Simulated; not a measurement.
Reactions of C$_{2}$H$_{4}$BBr, SMILES `C=CBBr`.

Isolated molecules relaxed with PBE0-D4/def2-TZVP; ΔE leaves out vibrations. CBS: MP2 limit from def2 TZ/QZ plus the TZ coupled-cluster correction, frozen cores. This one scheme is used for every species. DFT in def2-TZVPP. B3LYP here is the variant with VWN-RPA as its local correlation; programs differ in this. def2 core potentials past Kr. For Br, I outer-core shells are correlated without core-valence functions, which leaves a few kJ/mol of doubt a bond. Scalar relativity is left out up to krypton. One conformer a species, not always the lowest.

| reaction | PBE-D4 (kJ/mol) | B3LYP-D4 (kJ/mol) | B2PLYP (kJ/mol) | CCSD/CBS(def2) (kJ/mol) | CCSD(T)/CBS(def2) (kJ/mol) |
| --- | --- | --- | --- | --- | --- |
| `C=CBBr` → `BrB1CC1` | 48 | 69 | 68 | 65 | 66 |
| `C=CBBr` + `[SiH3]O[SiH](Cl)O[SiH3]` → `C=CBCl` + `[SiH3]O[SiH](Br)O[SiH3]` | -4 | -3 | -1 | -2 | -2 |
| `C=CBBr` + BH₃ → `BBBr` + `C=C` | 24 | 31 | 34 | 31 | 32 |
| `C=CBBr` + `N[SiH2]S` → `C=CN[SiH2]S` + `BBr` | 60 | 62 | 66 | 69 | 69 |
| `C=CBBr` + HBr → `BrBBr` + `C=C` | -46 | -43 | -46 | -48 | -49 |
| `C=CBBr` + `OC[SiH2]Cl` → `Cl[SiH2]BBr` + `C=CCO` | 56 | 61 | 61 | 56 | 57 |
| `C=CBBr` + NH₃ → `NBBr` + `C=C` | -105 | -108 | -109 | -107 | -105 |
| `C=CBBr` + `BI` → `BBC=C` + `BrI` | 205 | 201 | 218 | 215 | 219 |
| `C=CBBr` + `C=Cc1ccco1` → `C=CBC=C` + `Brc1ccco1` | 135 | 134 | 133 | 134 | 134 |
| `C=CBBr` + CH₃OH → `COBBr` + `C=C` | -110 | -117 | -118 | -115 | -114 |

Largest T1 diagnostic: 0.013, for `C=Cc1ccco1`.

Wall times of runs on species here (2 to 13 atoms): PBE-D4/def2-TZVPP single point (26 runs), 0.5 to 6 s each on 2 to 4 threads, plus one NVIDIA H100 GPU for 3 of the runs; PBE0-D4/def2-TZVP vibrational analysis (23 runs), 3.5 s to 3.3 min each on 2 to 4 threads, plus one NVIDIA H100 GPU for one of the runs. They ran on various AMD EPYC, Arm Neoverse and Intel Xeon processors (where recorded). Some hosts and some GPUs were shared, and the program was a development build.
